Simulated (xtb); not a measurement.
GeI, charge +1, singlet, at a GFN2-xTB geometry (a state made from the parent by changing its charge).

xtb was given this input:
```
$ xtb mol.xyz --gfn 2 --chrg 1 --json

# file mol.xyz
2

Ge    -0.00000000    -0.00000000    -1.52512381
I      0.00000000     0.00000000     0.92082947
```

Problem. What does this run give for the HOMO-LUMO gap, total energy?

Solution. 
```json
{
  "HOMO-LUMO gap": "3.29 eV",
  "total_energy": "-5.3304 Eh"
}
```
